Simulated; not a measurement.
Values are calculated unless marked as measured or tabulated.
Problem. The mean radii <r> (bohr) of the occupied orbitals of an atom or ion are listed with their occupations. Level of theory: Dirac Kohn-Sham, LDA (Slater exchange, VWN5 correlation), spin-unpolarised, spherical densities, point nucleus (a radial shooting solver on a logarithmic mesh with Libxc functionals).

orbital  occ.      <r>
1s1/2       2  0.01009
2s1/2       2  0.04147
2p1/2       2  0.03249
2p3/2       4  0.04557
3s1/2       2   0.1098
3p1/2       2   0.1020
3p3/2       4   0.1253
3d3/2       4   0.1069
3d5/2       6   0.1133
4s1/2       2   0.2360
4p1/2       2   0.2322
4p3/2       4   0.2753
4d3/2       4   0.2668
4d5/2       6   0.2783
4f5/2       6   0.2578
4f7/2       8   0.2632
5s1/2       2   0.4687
5p1/2       2   0.4783
5p3/2       4   0.5642
5d3/2       4   0.5997
5d5/2       6   0.6261
6s1/2       2   0.9739
6p1/2       2    1.050
5f5/2       6   0.7455
5f7/2       8   0.7643
6p3/2       4    1.299
7s1/2       1    2.637
6d3/2       4    1.841
6d5/2       5    2.036

Name the element and its charge. Open shells, if any, fill j = l - 1/2 first.

Solution. Z = 110, darmstadtium, charge 0: Ds in [Rn] 5f14 6d9 7s1. The 1s radius gives Z: for a bare nucleus <r> = (2 gamma + 1)/(2Z) with gamma = sqrt(1 - (Z/c)^2), 0.009967 bohr for Z = 110, and screening makes it slightly larger (0.01009 here). The occupations add up to 110, and the charge is Z minus that.

The run behind this needed 0.21 s on one thread (processor not recorded).
